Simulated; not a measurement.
Geometry optimisation, RKS B3LYP-D4/def2-SVP.

The input (input.yaml):

```yaml
crystal:
  periodic: [false, false, false]
  atoms:
    - { symbol: Si, position_ang: [-1.0875, 0.5636, -1.7831] }
    - { symbol: S, position_ang: [0.9725, 0.231, -1.7044] }
    - { symbol: B, position_ang: [0.8679, -0.1329, 0.1254] }
    - { symbol: B, position_ang: [1.0409, 0.3544, 1.8132] }
    - { symbol: C, position_ang: [0.7216, -1.1075, 1.311] }
    - { symbol: H, position_ang: [-1.4782, 1.7428, -0.9045] }
    - { symbol: H, position_ang: [-1.4845, 0.9548, -3.1704] }
    - { symbol: H, position_ang: [1.50982, 0.0021, -2.95472] }
    - { symbol: H, position_ang: [1.0999, 1.1651, 2.7137] }
    - { symbol: H, position_ang: [-0.3182, -1.4587, 1.4918] }
    - { symbol: H, position_ang: [1.562, -1.7911, 1.5105] }
basis:
  gaussian: { orbitals: def2-SVP }
hamiltonian:
  xc: b3lyp
  dispersion: d4
relax:
  f_tol: 0.02
  max_steps: 50
```

Command:

```bash
$ dft run input.yaml --threads 2 --pin off --max-ram 3072MiB --backend cpu --events-out ev --progress --plain --runs-dir out
```

Question: Where does it end, and by what steps?

Answer: It converged. After 14 steps the energy has fallen by 4.308 eV; H7 moved furthest, 1.12 Å. Joined: Si1–B3 (2.82 → 1.92 Å).

```json
{"step": "0", "energy less start (eV)": "0.0000", "largest force component (eV/Å)": "2.488", "accepted": "yes"}
{"step": "1", "energy less start (eV)": "-1.2327", "largest force component (eV/Å)": "1.780", "accepted": "yes"}
{"step": "2", "energy less start (eV)": "-2.0658", "largest force component (eV/Å)": "1.862", "accepted": "yes"}
{"step": "3", "energy less start (eV)": "-2.6880", "largest force component (eV/Å)": "1.896", "accepted": "yes"}
{"step": "4", "energy less start (eV)": "-3.5073", "largest force component (eV/Å)": "1.529", "accepted": "yes"}
{"step": "5", "energy less start (eV)": "-4.0402", "largest force component (eV/Å)": "1.410", "accepted": "yes"}
{"step": "6", "energy less start (eV)": "-4.2229", "largest force component (eV/Å)": "0.776", "accepted": "yes"}
{"step": "7", "energy less start (eV)": "-4.2743", "largest force component (eV/Å)": "0.234", "accepted": "yes"}
{"step": "8", "energy less start (eV)": "-4.2888", "largest force component (eV/Å)": "0.119", "accepted": "yes"}
{"step": "9", "energy less start (eV)": "-4.2759", "largest force component (eV/Å)": "0.375", "accepted": "no"}
{"step": "10", "energy less start (eV)": "-4.3014", "largest force component (eV/Å)": "0.084", "accepted": "yes"}
{"step": "11", "energy less start (eV)": "-4.3049", "largest force component (eV/Å)": "0.082", "accepted": "yes"}
{"step": "12", "energy less start (eV)": "-4.3069", "largest force component (eV/Å)": "0.060", "accepted": "yes"}
{"step": "13", "energy less start (eV)": "-4.3075", "largest force component (eV/Å)": "0.034", "accepted": "yes"}
{"step": "14", "energy less start (eV)": "-4.3076", "largest force component (eV/Å)": "0.018", "accepted": "yes"}
```

```xyz
11
Properties=species:S:1:pos:R:3
Si -0.889 0.799 -1.283
S 1.417 0.774 -1.532
B 0.343 0.100 0.010
B 0.774 0.354 1.579
C 0.623 -1.085 1.041
H -1.345 2.215 -1.346
H -1.417 0.073 -2.479
H 1.409 -0.289 -2.387
H 1.158 0.973 2.530
H -0.229 -1.730 1.294
H 1.562 -1.660 1.022
```

Run time: 44 s on 2 threads of AMD EPYC 7R13 Processor (Zen 3) (shared host), peak memory 0.25 GiB.
